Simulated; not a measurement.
Reactions of C2H7ClGe, SMILES `[CH3][GeH]([CH3])[Cl]`.

Isolated molecules relaxed with PBE0-D4/def2-TZVP; ΔE leaves out vibrations. CCSD(T)/CBS is the MP2 limit (def2-TZVPP, def2-QZVPP) plus CCSD(T) − MP2 in def2-TZVPP, frozen cores. This one scheme is used for every species. Functionals use def2-TZVPP. Triplets are unrestricted, without spin–orbit coupling. def2 core potentials past Kr. For Ga, Ge, I, Se outer-core shells are correlated without core-valence functions, which leaves a few kJ/mol of doubt a bond. Scalar relativity is left out up to krypton. Each species was taken in one conformer, which may not be the lowest.

```csv
reaction,CCSD/CBS(def2) (kcal/mol),MP2/CBS(def2) (kcal/mol),B2PLYP (kcal/mol)
`[CH3][GeH]([CH3])[Cl]` + `[BH2][GaH][CH3]` → `[BH2][GeH]([CH3])[CH3]` + `[CH3][GaH][Cl]`,-11.3,-11.5,-11.2
`[CH3][GeH]([CH3])[Cl]` → `CCl` + `[CH3][GeH]`,73.3,79.2,71.9
`[CH3][GeH]([CH3])[Cl]` → `C[CH2][GeH2][Cl]`,11.3,12.1,11.6
`[CH3][GeH]([CH3])[Cl]` + SiH₄ → `[CH3][GeH]([CH3])[SiH3]` + HCl,18.3,19.2,19.6
`[CH3][GeH]([CH3])[Cl]` + BH₃ → `[BH2][GeH]([CH3])[CH3]` + HCl,24.0,25.8,25.5
`[CH3][GeH]([CH3])[Cl]` + HI → `[CH3][GeH]([Cl])[I]` + CH₄,-23.5,-25.8,-23.9
`[CH3][GeH]([CH3])[Cl]` + CH₄ → `[CH3][GeH]([CH3])[CH3]` + HCl,25.4,25.9,26.6
`[CH3][GeH]([CH3])[Cl]` + H–F → `[CH3][GeH]([F])[Cl]` + CH₄,-18.0,-16.8,-21.2
`[CH3][GeH]([CH3])[Cl]` → `[CH3][GeH2][Cl]` + `[CH2]` (triplet),111.1,117.8,111.2
`[CH3][GeH]([CH3])[Cl]` + H₂Se → `[CH3][GeH]([Cl])[SeH]` + CH₄,-17.3,-18.8,-18.1
```

Question: Give the CCSD(T)/CBS values in the same order. (Best estimate.)

Answer: the program gave: -11.3, 74.2, 11.4, 17.8, 23.7, -23.7, 25.1, -17.6, 114.0, -17.6 kcal/mol.

Largest T1 diagnostic: 0.013, for `[BH2][GaH][CH3]`.

Wall times of runs on species here (2 to 14 atoms): PBE0-D4/def2-TZVPP single point (21 runs), 0.15 to 4.2 s each on 2 to 4 threads, plus one NVIDIA H100 GPU for one of the runs; PBE0-D4/def2-TZVP vibrational analysis (19 runs), 1.2 s to 2.9 min each on 2 to 4 threads. They ran on various AMD EPYC, Arm Neoverse and Intel Xeon processors (where recorded). Some hosts and some GPUs were shared with other jobs. The program was a development build.
